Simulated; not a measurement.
Cartesian coordinates in Å:
```
B 0.5747 1.0171 -1.6031
N 0.4453 0.3148 -0.4107
Ge 1.3226 -1.3118 -0.1656
C -0.3833 0.7932 0.6899
C -1.6137 -0.0627 0.9270
H -0.0054 2.0602 -1.7362
H 1.2634 0.5737 -2.4792
H 0.3634 -2.4884 -0.4158
H 1.7939 -1.3474 1.2999
H 2.5000 -1.3590 -1.1410
H 0.2163 0.8345 1.6076
H -0.6830 1.8182 0.4577
H -2.2117 0.3472 1.7441
H -1.3480 -1.0888 1.1963
H -2.2346 -0.1009 0.0292
```

Total charge 0; spin multiplicity 1.

**Question.** List the PBE/def2-TZVPP orbital energies in eV (the Gaussian-basis code of the program). (An estimate is asked.)

**Answer.** Computed: Occupied: -10804.73, -1338.08, -1191.50, -1191.49, -1191.48, -380.73, -269.85, -268.86, -176.27, -162.68, -114.15, -114.11, -114.10, -30.01, -29.95, -29.94, -29.89, -29.88, -22.10, -18.33, -15.36, -14.03, -12.39, -11.37, -10.30, -10.26, -9.32, -9.07, -8.56, -8.46, -8.00, -7.16, -6.54. Lowest empty: -0.92, -0.27, 0.04, 0.61, 0.84, 1.13, 1.69, 1.88.
